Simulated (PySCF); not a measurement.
## Magnetisability: 1-bromo-1-cyclohexene (SMILES BrC1=CCCCC1)

Geometry:
| atom | x (Å) | y (Å) | z (Å) |
| --- | --- | --- | --- |
| Br1 | 3.090 | 1.282 | -0.516 |
| C2 | 1.305 | 0.630 | -0.235 |
| C3 | 0.293 | 1.479 | -0.187 |
| C4 | -1.117 | 1.030 | 0.044 |
| C5 | -1.174 | -0.397 | 0.583 |
| C6 | -0.253 | -1.297 | -0.235 |
| C7 | 1.198 | -0.850 | -0.067 |
| H8 | 0.448 | 2.539 | -0.330 |
| H9 | -1.604 | 1.719 | 0.739 |
| H10 | -1.661 | 1.094 | -0.904 |
| H11 | -0.852 | -0.406 | 1.627 |
| H12 | -2.200 | -0.767 | 0.544 |
| H13 | -0.354 | -2.337 | 0.081 |
| H14 | -0.533 | -1.235 | -1.288 |
| H15 | 1.838 | -1.353 | -0.796 |
| H16 | 1.567 | -1.122 | 0.928 |

The calculation used GIAO HF/pcSseg-1 magnetisability, rotational g tensor and spin-rotation constants, non-relativistic, gas phase (PySCF). Geometry: GFN2-xTB.

The calculation is non-relativistic, which matters for the atoms heavier than Zn.

Q: How diamagnetic is it, and how anisotropic?

A: Isotropic -1475 × 10⁻³⁰ J/T², or -88.8 × 10⁻⁶ cm³/mol; principal values -1534, -1467, -1423 × 10⁻³⁰ J/T², anisotropy 97 × 10⁻³⁰ J/T² (root of half the summed squared differences of the principal values). The susceptibility is in cgs units.

Q: Split it along the inertial axes a, b, c into diamagnetic and paramagnetic parts about the centre of mass, with the quadrupole moment.

A: 
| axis | χ (10⁻⁶ cm³/mol) | diamagnetic (10⁻⁶ cm³/mol) | paramagnetic (10⁻⁶ cm³/mol) | summed x² of all electrons (Å²) | quadrupole Θ (D Å) |
| --- | --- | --- | --- | --- | --- |
| a | -92.2 | -395.8 | 303.6 | 295.7 | +0.69 |
| b | -86.2 | -1343.0 | 1256.8 | 72.4 | +2.41 |
| c | -88.0 | -1561.6 | 1473.6 | 20.9 | -3.10 |

Anisotropies 2χaa − χbb − χcc = -10.2 and 2χbb − χaa − χcc = +7.9 × 10⁻⁶ cm³/mol. Θ is traceless in Buckingham's convention.

Q: And the rotational g tensor?

A: 
| axis | rotational constant (GHz) | g | nuclear part | electronic part |
| --- | --- | --- | --- | --- |
| a | 4.6291 | -0.0146 | 0.6457 | -0.6603 |
| b | 0.9165 | -0.0059 | 0.5352 | -0.5411 |
| c | 0.7902 | -0.0032 | 0.5438 | -0.5470 |

Asymmetric top; isotopes 79Br, 12C, 1H; no vibrational averaging.

Time and hardware: the PySCF run behind this (16 atoms in its input) took 27 s on one thread of Arm Neoverse V1, with a peak memory of 0.86 GiB. The host was shared with other jobs.
